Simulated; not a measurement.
Values are calculated unless marked as measured or tabulated.
Species: Og I. Configuration: [Rn] 5f14 6d10 7s2 7p6 (a chosen configuration; the ground configuration is not known). Level of theory: Dirac Kohn-Sham, LDA (Slater exchange, Perdew-Wang correlation), spin-unpolarised, spherical densities, point nucleus (a radial shooting solver on a logarithmic mesh with Libxc functionals).

Unscreened Slater integrals over Kohn-Sham orbitals (hartree). Large and small components are both included.

F0(7p3/2,7p3/2): 0.30381
F2(7p3/2,7p3/2): 0.16336
F0(7p3/2,7p1/2): 0.34846
G2(7p3/2,7p1/2): 0.14186
F0(7p3/2,7s1/2): 0.36158
G1(7p3/2,7s1/2): 0.13471
F0(7p3/2,6d5/2): 0.37689
F2(7p3/2,6d5/2): 0.12022
G1(7p3/2,6d5/2): 0.041815
G3(7p3/2,6d5/2): 0.035999
F0(7p1/2,7p1/2): 0.43287
F0(7p1/2,7s1/2): 0.46339
G1(7p1/2,7s1/2): 0.31246
F0(7p1/2,6d5/2): 0.50396
G3(7p1/2,6d5/2): 0.11921
F0(7s1/2,7s1/2): 0.50329
F0(7s1/2,6d5/2): 0.56145
G2(7s1/2,6d5/2): 0.20060
F0(6d5/2,6d5/2): 0.66949
F2(6d5/2,6d5/2): 0.36097
F4(6d5/2,6d5/2): 0.24558

Time and hardware: the run behind this took 0.25 s on one thread (processor not recorded).
